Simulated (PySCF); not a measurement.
A side-by-side comparison of computed properties.

First species: C5H8F2SSi.
SMILES: `FC1=C[C@@H](F)[SiH2]CCS1`

Second species: C₄H₁₀F₂SSi.
SMILES: `CCSC[SiH2]C(F)F`

Levels: PBE0/pcSseg-1 for HOMO energy, LUMO energy and HOMO–LUMO gap. Geometries: GFN2-xTB. Each species is one conformer at its optimised geometry, gas phase, non-relativistic unless stated. Electronic properties by PySCF.

The conformers computed, where there is a choice (atom-mapped SMILES and torsion angles):
- `[CH3:1][CH2:2][S:3][CH2:4][SiH2:5][CH:6]([F:7])[F:8]`: C1–C2–S3–C4 72°, C2–S3–C4–Si5 173°, S3–C4–Si5–C6 180°, C4–Si5–C6–F7 59°

The conformers of `FC1=C[C@@H](F)[SiH2]CCS1` aren't listed.

Values for the first species:

```
HOMO energy   : -7.08 eV
LUMO energy   : -0.67 eV
HOMO–LUMO gap : 6.41 eV
```

(1) Estimate the same properties for the second species, and the change in each.

## Answers

(1) 
| property | first | second | second less first |
| --- | --- | --- | --- |
| HOMO energy | -7.08 eV | -6.51 eV | +0.57 eV |
| LUMO energy | -0.67 eV | 0.28 eV | +0.95 eV |
| HOMO–LUMO gap | 6.41 eV | 6.79 eV | +0.38 eV |

Timing: of two timed runs behind this (PBE0/pcSseg-1 NMR shielding; inputs of 17 to 18 atoms), the shorter needed 44 s of wall time and the longer 87 s, on one thread of Arm Neoverse N1 or Arm Neoverse V1. The hosts were shared, so the times are rough.
